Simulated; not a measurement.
Reactions of `O[CH2][GeH2][SiH3]`.

Isolated molecules relaxed with PBE0-D4/def2-TZVP; ΔE leaves out vibrations. CBS: MP2 limit from def2 TZ/QZ plus the TZ coupled-cluster correction, frozen cores. This one scheme is used for every species. Functionals use def2-TZVPP. B3LYP here is the variant with VWN-RPA as its local correlation; programs differ in this. def2 core potentials past Kr. For As, Ge, Se, Sn, Te outer-core shells are correlated without core-valence functions, which leaves a few kJ/mol of doubt a bond. Scalar relativity is left out up to krypton. Each species was taken in one conformer, which may not be the lowest.

| reaction | CCSD(T)/CBS(def2) (eV) |
| --- | --- |
| `O[CH2][GeH2][SiH3]` + `C[S][Sn][OH]` → `C[S][Sn][O][SiH3]` + `O[CH2][GeH3]` | -0.95 |
| `O[CH2][GeH2][SiH3]` + `C#C[SeH]` → `C#C[Se][SiH3]` + `O[CH2][GeH3]` | -0.50 |
| `O[CH2][GeH2][SiH3]` + `[SiH3][TeH]` → `O[CH2][GeH3]` + `[SiH3][SiH2][TeH]` | ? |
| `O[CH2][GeH2][SiH3]` + `OC([SiH3])S` → `[SiH3]OC([SiH3])S` + `O[CH2][GeH3]` | -0.87 |
| `O[CH2][GeH2][SiH3]` + `C#COC(C)F` → `C#[C][GeH2][SiH3]` + `CC(F)OCO` | ? |
| `O[CH2][GeH2][SiH3]` + `[OH][GeH2][O][SiH3]` → `[SiH3][O][GeH2][O][SiH3]` + `O[CH2][GeH3]` | -0.87 |
| `O[CH2][GeH2][SiH3]` + `CO[SiH3]` → `[SiH3][GeH2][SiH3]` + `COCO` | ? |
| `O[CH2][GeH2][SiH3]` + `[NH2][GeH3]` → `OC[NH][GeH3]` + `[SiH3][GeH3]` | 0.13 |
| `O[CH2][GeH2][SiH3]` + `NCC[SiH2]F` → `F[SiH2]CC[SiH3]` + `[NH2][GeH2][CH2]O` | -0.57 |
| `O[CH2][GeH2][SiH3]` + `[AsH3]` → `[SiH3][AsH2]` + `O[CH2][GeH3]` | -0.14 |

(1) Fill in the missing values. (Estimate.)

Largest T1 diagnostic: 0.016, for `C[S][Sn][OH]`.

## Answers

(1) The calculation gave: `O[CH2][GeH2][SiH3]` + `[SiH3][TeH]` → `O[CH2][GeH3]` + `[SiH3][SiH2][TeH]`: +0.10 eV; `O[CH2][GeH2][SiH3]` + `C#COC(C)F` → `C#[C][GeH2][SiH3]` + `CC(F)OCO`: -1.23 eV; `O[CH2][GeH2][SiH3]` + `CO[SiH3]` → `[SiH3][GeH2][SiH3]` + `COCO`: +0.68 eV.

Wall-clock times of runs on species here (4 to 14 atoms): PBE0-D4/def2-TZVPP single point (26 runs), 0.35 to 8 s each on 2 to 8 threads, plus one NVIDIA H100 GPU for 2 of the runs; CCSD(T)/def2-TZVPP single point (26 runs), 0.95 s to 4.8 min each on 2 to 8 threads, plus one NVIDIA H100 GPU for 3 of the runs. They ran on various AMD EPYC, Arm Neoverse and Intel Xeon processors (where recorded). Some hosts and some GPUs were shared with other jobs. The program was a development build.
